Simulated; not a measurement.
Total energies of C₂₁H₂₈, a nanocrystal cut from hexagonal diamond from the program at PBE0-D4/def2-TZVP, gas phase (1 Eh = 27.2114 eV = 2625.5 kJ/mol). The reference geometry is relaxed at PBE-D4/def2-SVP.

```xyz
49

C     2.057    2.260   -0.507
C     1.759    0.872   -1.127
C     2.104   -0.914    1.298
C     1.858   -2.270    0.594
C     1.221    1.440    1.702
C     1.061    2.534    0.634
C     0.901    0.035    1.109
C     0.567    0.198   -0.418
C     0.432   -2.302    0.034
C     0.255   -1.210   -1.037
C    -0.366    2.514    0.059
C    -0.700    1.119   -0.549
C    -1.108    1.262   -2.031
C    -1.169   -1.217   -1.625
C    -1.310   -0.123   -2.688
C    -0.324   -0.637    1.800
C    -0.597   -2.050    1.154
C    -1.563    0.252    1.673
C    -1.882    0.419    0.186
C    -2.010   -2.120    0.553
C    -2.167   -0.986   -0.473
H     3.094    2.305   -0.113
H     1.976    3.062   -1.271
H     2.644    0.207   -1.064
H     1.537    0.956   -2.210
H     3.031   -0.433    0.924
H     2.256   -1.049    2.390
H     2.580   -2.422   -0.236
H     2.004   -3.116    1.297
H     2.263    1.458    2.086
H     0.573    1.658    2.577
H     1.269    3.528    1.082
H     0.231   -3.294   -0.426
H     0.976   -1.406   -1.862
H    -0.451    3.297   -0.725
H    -1.101    2.791    0.843
H    -0.350    1.858   -2.579
H    -2.042    1.863   -2.064
H    -1.365   -2.213   -2.080
H    -0.560   -0.294   -3.490
H    -2.307   -0.194   -3.170
H    -0.067   -0.767    2.874
H    -0.482   -2.837    1.930
H    -1.389    1.237    2.150
H    -2.423   -0.185    2.218
H    -2.776    1.069    0.067
H    -2.156   -3.102    0.053
H    -2.785   -2.058    1.342
H    -3.199   -0.996   -0.885
```

| state | geometry | energy (Eh) |
| --- | --- | --- |
| charge 0 singlet | reference | -816.51151 |
| charge 1 doublet | reference | -816.20549 |
| charge -1 doublet | reference | -816.44979 |
| free C atom (triplet) | – | -37.80537 |
| free H atom (doublet) | – | -0.50104 |

Single mean-field runs in def2-TZVP are fitted with def2-universal-jkfit.

Question: Work out the vertical ionisation energy to the doublet.

Answer: E(charge 1 doublet) − E(charge 0 singlet) = -816.20549 − (-816.51151) = 0.30602 Eh = 8.33 eV. For comparison, −ε of the highest occupied level is 6.91 eV at this level, 1.42 eV less.

Question: Work out the vertical electron affinity, to the doublet.

Answer: E(charge 0 singlet) − E(charge -1 doublet) = -816.51151 − (-816.44979) = -0.06172 Eh = -1.68 eV; negative, so the extra electron isn't bound. The basis lacks diffuse functions, which makes affinities too small.

Question: Give the fundamental gap IE − EA, the Mulliken electronegativity (IE + EA)/2 and the hardness (IE − EA)/2.

Answer: From the values in Eh: IE − EA = 0.30602 − (-0.06172) = 0.36774 Eh = 10.01 eV; (IE + EA)/2 = 3.32 eV; (IE − EA)/2 = 5.00 eV. The HOMO–LUMO gap of the same run is 7.64 eV, 2.37 eV smaller than the fundamental gap.

Question: What is the binding energy per atom against free atoms?

Answer: Atoms: 21 × (-37.80537) + 28 × (-0.50104) = -807.94189 Eh. Binding: -807.94189 − (-816.51151) = 8.56962 Eh = 233.19 eV, or 4.76 eV for each of 49 atoms (no zero-point energy, no counterpoise term).

At PBE0-D4/def2-TZVP the highest occupied level of the charge -1 doublet lies above zero (up to 2.79 eV). By energy differences it is unbound by 1.68 eV (vertical, to the charge 0 singlet, at PBE0-D4/def2-TZVP) and held by the finite basis.

Run times: 3 timed runs behind this (PBE0-D4/def2-TZVP single point; inputs of 49 atoms) needed 9.5 to 27 s of wall time each, on one NVIDIA H100 GPU, with 2 threads of AMD EPYC 7R13. Launch command: `dft run in.yaml --threads 2 --pin off --events-out ev --progress --plain --max-ram 32768MiB --backend cuda --devices 0, --max-vram 18GiB`. The hosts and some GPUs were shared with other jobs. The program was a development build.
